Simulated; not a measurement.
Reactions of CH₅GaOSe, SMILES `C[O][GaH][SeH]`.

Computed with an electronic-structure code on PBE0-D4/def2-TZVP structures; ΔE is electronic, products minus reactants. CCSD(T)/CBS adds triple-zeta CCSD(T) − MP2 to the extrapolated MP2 energy (def2 sets, frozen cores). This one scheme is used for every species. DFT in def2-TZVPP. B3LYP here is the variant with VWN-RPA as its local correlation; programs differ in this. Elements past krypton have def2 core potentials. For Ga, In, Se outer-core shells are correlated without core-valence functions, which leaves a few kJ/mol of doubt a bond. Scalar relativity is left out up to krypton. One conformer a species, not always the lowest.

| reaction | B3LYP-D4 (kJ/mol) | PBE0-D4 (kJ/mol) | HF/CBS(def2) (kJ/mol) | PBE-D4 (kJ/mol) |
| --- | --- | --- | --- | --- |
| `C[O][GaH][SeH]` + `CB[SiH2]S` → `CB[SiH2]SC` + `[OH][GaH][SeH]` | -43 | -48 | -35 | -48 |
| `C[O][GaH][SeH]` + `C=C[SiH2]O` → `O[SiH2]/C=C/[SeH]` + `C[O][GaH2]` | 135 | 137 | 153 | 128 |
| `C[O][GaH][SeH]` + `[NH]1[AlH][SiH2]1` → `[SeH][SiH]1[NH][AlH]1` + `C[O][GaH2]` | 30 | 28 | 41 | 25 |
| `C[O][GaH][SeH]` + `FB[SiH3]` → `FB([SiH3])[SeH]` + `C[O][GaH2]` | 25 | 23 | 45 | 16 |
| `C[O][GaH][SeH]` + `C=CCO` → `C=C([SeH])CO` + `C[O][GaH2]` | 146 | 147 | 164 | 141 |
| `C[O][GaH][SeH]` + `CB(N)O` → `CCB(N)O` + `[OH][GaH][SeH]` | -37 | -42 | -35 | -40 |
| `C[O][GaH][SeH]` + `CO[SiH2]F` → `F[SiH2]OC[SeH]` + `C[O][GaH2]` | 144 | 147 | 164 | 140 |
| `C[O][GaH][SeH]` + `[F][InH][Cl]` → `[F][In]([Cl])[SeH]` + `C[O][GaH2]` | 4 | 7 | 4 | 6 |

Problem. Give the CCSD(T)/CBS values in the same order. (An estimate is asked.)

Solution. The program gave: -49, 142, 31, 28, 149, -45, 150, 5 kJ/mol.

Largest T1 diagnostic: 0.015, for `[F][InH][Cl]`.

Wall times of runs on species here (4 to 14 atoms): PBE-D4/def2-TZVPP single point (19 runs), 0.9 to 5.5 s each; B3LYP-D4/def2-TZVPP single point (19 runs), 1.3 to 11 s each; PBE0-D4/def2-TZVP relaxation (19 runs), 4.7 to 66 s each; PBE0-D4/def2-TZVP vibrational analysis (17 runs), 14 s to 4.3 min each. They ran on 2 to 4 threads of various Arm Neoverse and Intel Xeon processors (where recorded). Some hosts were shared, so the times are rough. The program was a development build.
